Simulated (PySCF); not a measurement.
**[Ta(P5)(CO)2]2+ at several levels of theory**

Computed with PySCF 2.14.0 (density fitting, no spin-orbit coupling) at the geometry relaxed with r2SCAN:

```xyz
10
[Ta(P5)(CO)2]2+ (singlet)
Ta    0.0000   -0.1093   -0.0553
P     0.0000    1.8749    1.2202
P    -1.8802    0.6298    1.7806
P    -1.8214   -1.2839    1.0159
P     1.8214   -1.2839    1.0159
P     1.8802    0.6298    1.7806
C     1.4554   -0.1221   -1.9034
O     2.2038   -0.1066   -2.7398
C    -1.4554   -0.1221   -1.9034
O    -2.2038   -0.1066   -2.7398
```

```tsv
level	basis	state	HOMO (eV)	gap (eV)	charge on Ta1 (e)	dipole about the centre of mass (D)	largest force component (eV/Å)
r2SCAN	Ta def2-SVP with ECP60, P def2-SVP, C def2-SVP, O def2-SVP	singlet	-15.75	2.03	0.52	0.39	0.10
PBE0	the same	singlet	-16.39	3.39	0.38	0.52	0.64
```

Charges are Mulliken's, which hang on the basis. The relaxation used the grid (50, 194), these runs (75, 302) or, all-electron (x2c bases, spin-free X2C Hamiltonian), (99, 590).

(1) A further run in the first row's basis gives HOMO (eV) -16.10, gap (eV) 3.07, charge on Ta1 (e) 0.35, dipole about the centre of mass (D) 0.34, largest force component (eV/Å) 0.46. Which level was it?
A. M06-L
B. CAM-B3LYP
C. B3LYP

On relaxing from the template, bonds within or between ligands changed, so the formula names the start rather than the bonding at the end. No frequency check is given that shows the relaxed geometry to be a minimum.

Results:

(1) C. The others give HOMO -17.32 eV (CAM-B3LYP); -15.74 eV (M06-L).

Cost: 5 timed runs behind this (inputs of 10 atoms) took 12 to 74 s of wall time each (median 16 s), on 4 threads of Arm Neoverse V1. The hosts were shared, so the times are rough.
